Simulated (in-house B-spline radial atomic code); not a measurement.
# U⁴⁺: [Rn] (5f7/2)2 (an excited or competing configuration)

Level of theory: Dirac-Hartree-Fock, average of the jj configuration, Fermi nucleus of rms radius 5.8571 fm; calculated with a radial B-spline atomic code at the basis-set limit.

Effective charges: Z_r = [3n² - l(l+1)]/(2<r>) from the radius, Z_e = n√(-2ε) from the energy, and Slater's rules. Values are occupation-weighted means over j. An effective charge above Z reflects the relativistic contraction of the inner shells.

| shell | electrons | ε (eV) | <r> (bohr) | Z_r | Z_e | Slater |
| --- | --- | --- | --- | --- | --- | --- |
| 1s | 2 | -116480 | 0.01366 | 109.82 | 92.53 | 91.70 |
| 2s | 2 | -21975 | 0.05653 | 106.14 | 80.38 | 87.85 |
| 2p | 6 | -18611 | 0.05263 | 95.01 | 73.97 | 87.85 |
| 3s | 2 | -5661 | 0.147 | 91.81 | 61.19 | 80.75 |
| 3p | 6 | -4699 | 0.1505 | 83.08 | 55.75 | 80.75 |
| 3d | 10 | -3714.1 | 0.1385 | 75.84 | 49.57 | 70.85 |
| 4s | 2 | -1517.1 | 0.3198 | 75.04 | 42.24 | 64.25 |
| 4p | 6 | -1193.4 | 0.3417 | 67.30 | 37.46 | 64.25 |
| 4d | 10 | -821.82 | 0.357 | 58.83 | 31.09 | 52.85 |
| 4f | 14 | -446.2 | 0.3544 | 50.79 | 22.91 | 41.45 |
| 5s | 2 | -381.43 | 0.6714 | 55.86 | 26.47 | 34.35 |
| 5p | 6 | -277.18 | 0.7482 | 48.78 | 22.57 | 34.35 |
| 5d | 10 | -151.26 | 0.8825 | 39.09 | 16.67 | 20.85 |
| 6s | 2 | -94.354 | 1.467 | 36.81 | 15.80 | 12.55 |
| 6p | 6 | -64.712 | 1.725 | 30.73 | 13.09 | 12.55 |
| 5f | 2 | -45.792 | 1.322 | 23.83 | 9.17 | 13.65 |

The least bound orbital is 5f7/2 at -45.79 eV, while the most diffuse is 6p3/2 (<r> = 1.786 bohr against 1.322 bohr): energy order and size order differ.

For the 1s electron the small component carries 12.7 % of the norm, the zero-frequency Breit interaction raises the level by 510.9 eV, self-energy by 350 eV, and vacuum polarisation lowers it by 87.19 eV.

The density falls to 0.001 bohr⁻³ at 3.439 bohr; Σ<r²> = 47.526 bohr² gives, by the non-relativistic formula and without the paramagnetism of open shells, a Langevin diamagnetic susceptibility of -37.64×10⁻⁶ cm³/mol.

Timing: the calculation behind this took 1.3 s of wall time on one thread (processor not recorded).
